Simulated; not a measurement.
Reactions of `CC#CC(F)F`.

Isolated molecules relaxed with PBE0-D4/def2-TZVP; ΔE leaves out vibrations. CBS: MP2 limit from def2 TZ/QZ plus the TZ coupled-cluster correction, frozen cores. This one scheme is used for every species. Double bonds are as drawn, so ΔE can hold a change between cis and trans. Functionals use def2-TZVPP. B3LYP here is the variant with VWN-RPA as its local correlation; programs differ in this. Each species was taken in one conformer, which may not be the lowest.

```csv
reaction,CCSD(T)/CBS(def2) (kJ/mol)
`CC#CC(F)F` + H₂S → `CC#CS` + `FCF`,15
`CC#CC(F)F` + `F/C=C/F` → `F/C=C(\F)C(F)F` + `C#CC`,?
`CC#CC(F)F` + `N[SiH3]` → `FC(F)N[SiH3]` + `C#CC`,-10
`CC#CC(F)F` + `C[SiH3]` → `CC#C[SiH2]C` + `FCF`,-73
```

Problem. Fill in the missing values. (Best estimate.)

Solution. Computed: `CC#CC(F)F` + `F/C=C/F` → `F/C=C(\F)C(F)F` + `C#CC`: -6.8 kJ/mol.

Largest T1 diagnostic: 0.012, for `F/C=C(\F)C(F)F`.

Wall times of runs on species here: PBE0-D4/def2-TZVP vibrational analysis (9 runs), 2.9 s to 2.6 min each. They ran on 2 to 4 threads of various AMD EPYC, Arm Neoverse and Intel Xeon processors (where recorded). Some shared hosts; development build.
